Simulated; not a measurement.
## Nudged elastic band run: CH$_{3}$ClI, charge -1

Input file:

```yaml
crystal:
  periodic: [false, false, false]
  atoms:
    - { symbol: I, position_ang: [-2.372253, -0.07884, 0.872612] }
    - { symbol: C, position_ang: [-0.167748, -0.005522, 0.061654] }
    - { symbol: Cl, position_ang: [2.344665, 0.077637, -0.86234] }
    - { symbol: H, position_ang: [0.112199, -1.054565, 0.008349] }
    - { symbol: H, position_ang: [-0.273372, 0.490286, -0.899973] }
    - { symbol: H, position_ang: [0.356509, 0.571004, 0.819598] }
total_charge: -1
basis:
  gaussian: { orbitals: def2-SVP }
hamiltonian:
  xc: pbe0
  dispersion: d4
neb:
  order_check: false
  images: 9
  f_tol: 0.03
  max_iterations: 60
  spring: { min: 2.0, max: 10.0 }
  final_atoms:
    - { symbol: I, position_ang: [-2.89679498, -0.0961049, 1.06367972] }
    - { symbol: C, position_ang: [0.44508943, 0.01475963, -0.16324095] }
    - { symbol: Cl, position_ang: [2.139531, 0.07106795, -0.788177] }
    - { symbol: H, position_ang: [0.14996655, -1.02763858, -0.00591454] }
    - { symbol: H, position_ang: [-0.22697308, 0.47952078, -0.89177506] }
    - { symbol: H, position_ang: [0.38918109, 0.55839512, 0.78532783] }
  initial_path:
    images:
      - { positions_ang: [[-2.372253, -0.07884, 0.872612], [-0.167748, -0.005522, 0.061654], [2.344665, 0.077637, -0.86234], [0.112199, -1.054565, 0.008349], [-0.273372, 0.490286, -0.899973], [0.356509, 0.571004, 0.819598]] }
      - { positions_ang: [[-2.38940831, -0.0796153, 0.87635269], [-0.12308002, -0.0039784, 0.04623725], [2.31696508, 0.07635651, -0.85444811], [0.1126276, -1.05611332, 0.00973424], [-0.27436751, 0.49138612, -0.89991208], [0.35726316, 0.57196439, 0.82193602]] }
      - { positions_ang: [[-2.40656363, -0.08039061, 0.88009338], [-0.07841203, -0.0024348, 0.0308205], [2.28926515, 0.07507602, -0.84655622], [0.11305621, -1.05766164, 0.01111948], [-0.27536302, 0.49248624, -0.89985117], [0.35801732, 0.57292478, 0.82427404]] }
      - { positions_ang: [[-2.42371894, -0.08116591, 0.88383407], [-0.03374405, -0.00089119, 0.01540374], [2.26156523, 0.07379552, -0.83866434], [0.11348481, -1.05920996, 0.01250472], [-0.27635853, 0.49358636, -0.89979025], [0.35877148, 0.57388518, 0.82661206]] }
      - { positions_ang: [[-2.44087426, -0.08194122, 0.88757476], [0.01092393, 0.00065241, -1.301e-05], [2.2338653, 0.07251503, -0.83077245], [0.11391342, -1.06075828, 0.01388995], [-0.27735403, 0.49468648, -0.89972933], [0.35952564, 0.57484557, 0.82895008]] }
      - { positions_ang: [[-2.45802957, -0.08271652, 0.89131545], [0.05559191, 0.00219601, -0.01542976], [2.20616538, 0.07123454, -0.82288056], [0.11434202, -1.0623066, 0.01527519], [-0.27834954, 0.49578661, -0.89966842], [0.3602798, 0.57580596, 0.8312881]] }
      - { positions_ang: [[-2.54578265, -0.0853942, 0.9257883], [0.13349142, 0.00470874, -0.044992], [2.1928385, 0.07120122, -0.81593985], [0.12146693, -1.05537299, 0.01103725], [-0.26807425, 0.49253344, -0.89808974], [0.36606006, 0.57232379, 0.82209604]] }
      - { positions_ang: [[-2.63353574, -0.08807187, 0.96026116], [0.21139092, 0.00722146, -0.07455424], [2.17951163, 0.0711679, -0.80899913], [0.12859183, -1.04843939, 0.0067993], [-0.25779896, 0.48928027, -0.89651107], [0.37184031, 0.56884162, 0.81290399]] }
      - { positions_ang: [[-2.72128882, -0.09074955, 0.99473401], [0.28929043, 0.00973418, -0.10411648], [2.16618475, 0.07113458, -0.80205842], [0.13571674, -1.04150579, 0.00256135], [-0.24752367, 0.48602711, -0.8949324], [0.37762057, 0.56535945, 0.80371193]] }
      - { positions_ang: [[-2.8090419, -0.09342722, 1.02920687], [0.36718993, 0.01224691, -0.13367871], [2.15285787, 0.07110126, -0.79511771], [0.14284164, -1.03457218, -0.0016766], [-0.23724838, 0.48277394, -0.89335373], [0.38340083, 0.56187728, 0.79451988]] }
      - { positions_ang: [[-2.89679498, -0.0961049, 1.06367972], [0.44508943, 0.01475963, -0.16324095], [2.139531, 0.07106795, -0.788177], [0.14996655, -1.02763858, -0.00591454], [-0.22697308, 0.47952078, -0.89177506], [0.38918109, 0.55839512, 0.78532783]] }
```

Command:

```bash
$ dft run input.yaml --threads 1 --pin off --max-ram 2048MiB --backend cpu --events-out ev --progress --plain --runs-dir out
```

Output, in part (warnings, iteration lines, the closing report on the highest movable image, with atoms numbered from 0):

```
NEB end point (image 0): max|allowed force component| = 6.266e-3 eV/Å (the criterion of neb.relax_end_points is 1.000e-2)
NEB end point (image 10): max|allowed force component| = 9.639e-3 eV/Å (the criterion of neb.relax_end_points is 1.000e-2)
NEB iter   1: max|band force component| = 1.328e0 eV/Å  barrier→ = 0.0024 eV  barrier← = 0.8775 eV  Δτ_max = 0.0730 Å  (273 SCF iters)
NEB iter   2: max|band force component| = 1.194e0 eV/Å  barrier→ = 0.0000 eV  barrier← = 0.8751 eV  Δτ_max = 0.2000 Å  (259 SCF iters)
NEB iter   3: max|band force component| = 3.631e0 eV/Å  barrier→ = 0.0001 eV  barrier← = 0.8752 eV  Δτ_max = 0.0993 Å  (266 SCF iters)
NEB iter   4: max|band force component| = 6.824e-1 eV/Å  barrier→ = 0.0000 eV  barrier← = 0.8751 eV  Δτ_max = 0.1157 Å  (258 SCF iters)
NEB iter   5: max|band force component| = 2.899e-1 eV/Å  barrier→ = -0.0030 eV  barrier← = 0.8721 eV  CI = image 1  Δτ_max = 0.0431 Å  (261 SCF iters)
NEB iter   6: max|band force component| = 8.576e-2 eV/Å  barrier→ = -0.0002 eV  barrier← = 0.8749 eV  CI = image 1  Δτ_max = 0.0649 Å  (246 SCF iters)
NEB iter   7: max|band force component| = 9.439e-2 eV/Å  barrier→ = -0.0000 eV  barrier← = 0.8751 eV  CI = image 1  Δτ_max = 0.0091 Å  (262 SCF iters)
NEB iter   8: max|band force component| = 2.710e-2 eV/Å  barrier→ = -0.0001 eV  barrier← = 0.8751 eV  CI = image 1  Δτ_max = 0.0000 Å  (434 SCF iters)
Total energy: -21701.22637335 eV, -797.5053596011 hartree
Atom 0 at    -2.383296    -0.079360     0.878042 Å, force     0.003296     0.000539    -0.005470 eV/Å
Atom 1 at    -0.134004    -0.004332     0.048481 Å, force     0.012280     0.000113     0.006395 eV/Å
Atom 2 at     2.320284     0.076807    -0.853004 Å, force    -0.004649    -0.000061     0.001511 eV/Å
Atom 3 at     0.112818    -1.060940     0.008135 Å, force    -0.002311    -0.005453     0.000367 eV/Å
Atom 4 at    -0.273395     0.493379    -0.906387 Å, force    -0.009972     0.003238    -0.004547 eV/Å
Atom 5 at     0.357593     0.574446     0.824634 Å, force     0.001357     0.001625     0.001744 eV/Å
Dipole moment:    -1.567614    -0.051966     0.576708 e Å
```

It converged. The highest image is an end point: on this band no image between the ends rises above it. The orbitals stay closed-shell, which can raise the energy where a bond breaks towards radicals; this wasn't checked here. Limits of this set-up: an anion without diffuse functions, the dipole of an ion depends on the origin.

Final band (atoms are numbered from 1 in the order of the input):

```tsv
image	path coordinate (Å)	energy (eV)	I1–C2 (Å)	C2–Cl3 (Å)
0	0.00	0.000	2.35	2.68
1	0.05	0.000	2.40	2.62
2	0.16	-0.017	2.53	2.48
3	0.27	-0.093	2.66	2.34
4	0.38	-0.249	2.78	2.20
5	0.49	-0.464	2.91	2.06
6	0.60	-0.675	3.04	1.93
7	0.71	-0.799	3.19	1.84
8	0.82	-0.847	3.32	1.82
9	0.93	-0.869	3.44	1.81
10	1.04	-0.875	3.56	1.81
```

Run time: 2.9 min on 1 thread of Intel(R) Xeon(R) Platinum 8488C (Sapphire Rapids), on a shared host, peak memory 0.25 GiB.
